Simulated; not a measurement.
The same ligand exchange along the group F, Cl, Br.

Calculated with an electronic-structure code (gas phase, PBE0-D4/def2-TZVP geometries, no zero-point term in ΔE). CCSD(T)/CBS is the MP2 limit (def2-TZVPP, def2-QZVPP) plus CCSD(T) − MP2 in def2-TZVPP, frozen cores. This one scheme is used for every species. Functionals use def2-TZVPP. def2 core potentials past Kr. For Br, Cd outer-core shells are correlated without core-valence functions, which leaves a few kJ/mol of doubt a bond. Scalar relativity is left out up to krypton. One conformer a species, not always the lowest.

```tsv
reaction	CCSD(T)/CBS(def2) (kJ/mol)
`[NH2][Cd][F]` + CH₃OH → `C[O][Cd][NH2]` + H–F	40
`[NH2][Cd][Cl]` + CH₃OH → `C[O][Cd][NH2]` + HCl	127
`[NH2][Cd][Br]` + CH₃OH → `C[O][Cd][NH2]` + HBr	?
```

Q: Fill in the missing values. (Estimate.)

A: the program gave: `[NH2][Cd][Br]` + CH₃OH → `C[O][Cd][NH2]` + HBr: +150.9 kJ/mol.

Largest T1 diagnostic: 0.016, for `[NH2][Cd][F]`.

Wall times of runs on species here: PBE0-D4/def2-TZVP vibrational analysis (8 runs), 1.2 to 81 s each. They ran on 2 to 4 threads of various AMD EPYC and Arm Neoverse processors (where recorded). Some shared hosts; development build.
